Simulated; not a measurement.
H4AlSSi, SMILES `[SiH3][Al-][SH]` (charge -1, multiplicity 1).

Cartesian coordinates (Å):
SMILES: [SiH3][Al-][SH]
```xyz
7

Si    -1.2078     0.1311    -0.0344
Al     0.8799    -1.4450     0.1103
S      2.2699     0.2943    -0.6156
H     -2.3123    -0.4328    -0.8991
H     -1.1390     1.5639    -0.5079
H     -1.9225     0.2719     1.2905
H      3.4318    -0.3834    -0.5860
```
Charge -1, spin multiplicity 1.

### Question
Give the natural occupations of the active orbitals, the CASSCF energy and the corrected energy for frozen-core SC-NEVPT2@CASSCF(2e,2o)/aug-cc-pVTZ // B3LYP-D3(BJ)/def2-TZVPD.

### Answer

```
Quantity                   Result
-------------------  ------------
natural occupations    1.90, 0.10
CASSCF energy        -930.8112 Ha
corrected energy     -931.1950 Ha
```
